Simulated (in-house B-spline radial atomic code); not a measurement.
Results of a calculation; reference values are marked as such.
Extrapolating the RPA correlation energy in partial waves: the flerovium ion Fl⁸⁺

All-electron RPA on r2SCAN orbitals from an all-electron radial atomic-structure program (B-spline basis), scalar-relativistic (spin-free one-electron X2C), finite nucleus, configuration [Rn] 5f14 6d5 7s1, highest spin. The configuration is carried over from the isoelectronic series. Without the two-electron picture change, the correlation of inner shells comes somewhat too large for so heavy an element. With empty states up to angular momentum L the sums are:

| L | E_c(L) (hartree) |
| --- | --- |
| 5 | -8.700449 |
| 6 | -9.401958 |
| 7 | -9.784655 |
| 8 | -10.007207 |

For large l each further wave adds A/(l + 1/2)⁴, because the basis must build the cusp where two electrons meet.

Task: Estimate the limit from L = 7 and L = 8.

Result: Wave 8 adds -0.222552, against a sum of (l + 1/2)⁻⁴ of 1.91569e-04, so A = -1161.7. The sum over l > 8 is ζ(4, 9.5) = 4.5445e-04, close to 1/(3 × 9³) = 4.5725e-04. The tail is -0.527956 and the limit -10.53516 hartree.

Task: How good is the estimate?

Result: A run to L = 11 sums to -10.27511 and extrapolates to -10.45230 hartree, 20.21 millihartree from the run before, so it has not settled and is itself too deep. The estimate differs from that by -82.86 millihartree, while the bare sum at L = 8 misses 445.1 millihartree (4.3 %).

Cost: 7 timed runs behind this took 10 to 19 s of wall time each (median 14 s), on one thread (processor not recorded).
